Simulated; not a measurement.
Total energies of tetramethylammonium tetrafluoroborate (C4H12BF4N) from the program at PBE-D4/def2-TZVP, gas phase (1 Eh = 27.2114 eV = 2625.5 kJ/mol). The reference geometry is relaxed at PBE-D4/def2-SVP.

| atom | x (Å) | y (Å) | z (Å) |
| --- | --- | --- | --- |
| C1 | 1.8964 | -0.4316 | 1.3149 |
| N2 | 0.6866 | -0.1603 | 0.4792 |
| C3 | -0.0200 | -1.4562 | 0.1676 |
| C4 | 1.1007 | 0.5024 | -0.8116 |
| C5 | -0.2545 | 0.7487 | 1.2303 |
| H6 | 2.5661 | -1.1224 | 0.7710 |
| H7 | 2.4217 | 0.5209 | 1.5113 |
| H8 | 1.5829 | -0.8899 | 2.2706 |
| H9 | -0.2562 | -1.9591 | 1.1230 |
| H10 | -0.9472 | -1.2193 | -0.3892 |
| H11 | 0.6564 | -2.0845 | -0.4395 |
| H12 | 1.5454 | 1.4846 | -0.5705 |
| H13 | 1.8469 | -0.1456 | -1.3066 |
| H14 | 0.2017 | 0.6208 | -1.4469 |
| H15 | 0.2914 | 1.6739 | 1.4893 |
| H16 | -0.5815 | 0.2257 | 2.1473 |
| H17 | -1.1175 | 0.9736 | 0.5746 |
| F18 | -1.4056 | -0.2582 | -2.3440 |
| B19 | -2.3592 | 0.5530 | -1.6482 |
| F20 | -1.6857 | 1.7541 | -1.2598 |
| F21 | -3.4679 | 0.8134 | -2.4192 |
| F22 | -2.7006 | -0.1440 | -0.4436 |

```json
{"state": "charge 0 singlet", "geometry": "reference", "energy (Eh)": "-638.39192"}
{"state": "charge 1 doublet", "geometry": "reference", "energy (Eh)": "-638.00636"}
{"state": "charge -1 doublet", "geometry": "reference", "energy (Eh)": "-638.36505"}
{"state": "charge -1 doublet", "geometry": "relaxed at PBE-D4/def2-SVP", "energy (Eh)": "-638.37213"}
{"state": "free C atom (triplet)", "geometry": "–", "energy (Eh)": "-37.79597"}
{"state": "free N atom (quartet)", "geometry": "–", "energy (Eh)": "-54.53214"}
{"state": "free H atom (doublet)", "geometry": "–", "energy (Eh)": "-0.49962"}
{"state": "free F atom (doublet)", "geometry": "–", "energy (Eh)": "-99.66912"}
{"state": "free B atom (doublet)", "geometry": "–", "energy (Eh)": "-24.61008"}
```

(1) Work out the vertical ionisation energy to the doublet.

(2) Work out the vertical electron affinity, to the doublet.

(3) Give the fundamental gap IE − EA, the Mulliken electronegativity (IE + EA)/2 and the hardness (IE − EA)/2.

(4) How much does the charge -1 doublet relax, and what is the adiabatic electron affinity?

(5) What is the binding energy per atom against free atoms?

(1) E(charge 1 doublet) − E(charge 0 singlet) = -638.00636 − (-638.39192) = 0.38556 Eh = 10.49 eV. For comparison, −ε of the highest occupied level is 6.91 eV at this level, 3.58 eV less.

(2) E(charge 0 singlet) − E(charge -1 doublet) = -638.39192 − (-638.36505) = -0.02687 Eh = -0.73 eV; negative, so the extra electron isn't bound. The basis lacks diffuse functions, which makes affinities too small.

(3) From the values in Eh: IE − EA = 0.38556 − (-0.02687) = 0.41243 Eh = 11.22 eV; (IE + EA)/2 = 4.88 eV; (IE − EA)/2 = 5.61 eV. The HOMO–LUMO gap of the same run is 5.72 eV, 5.50 eV smaller than the fundamental gap.

(4) Relaxation: -638.36505 − (-638.37213) = 0.00708 Eh = 0.19 eV. Adiabatic electron affinity: -0.01979 Eh = -0.54 eV, without zero-point energy. 

(5) Atoms: 4 × (-37.79597) + 1 × (-54.53214) + 12 × (-0.49962) + 4 × (-99.66912) + 1 × (-24.61008) = -634.99802 Eh. Binding: -634.99802 − (-638.39192) = 3.39390 Eh = 92.35 eV, or 4.20 eV for each of 22 atoms (no zero-point energy, no counterpoise term).

At PBE-D4/def2-TZVP the gap within one spin of the charge 1 doublet nearly closes, so an electron or hole may be smeared out by delocalisation error. At PBE-D4/def2-TZVP the highest occupied level of the charge -1 doublet lies above zero (up to 2.69 eV). By energy differences it is unbound by 0.73 eV (vertical, to the charge 0 singlet, at PBE-D4/def2-TZVP) and held by the finite basis. At PBE-D4/def2-TZVP the highest occupied level of the relaxed charge -1 doublet lies above zero (up to 2.37 eV). By energy differences, losing it releases 0.54 eV (each at its own geometry, to the charge 0 singlet, at PBE-D4/def2-TZVP).

Time and hardware: 4 timed runs behind this (PBE-D4/def2-TZVP single point; inputs of 22 atoms) took 6.5 to 40 s of wall time each, on 4 threads of Arm Neoverse V2. Launch command: `dft run in.yaml --threads 4 --pin off --events-out ev --progress --plain --max-ram 6963MiB`. The hosts were shared, and the program was a development build.
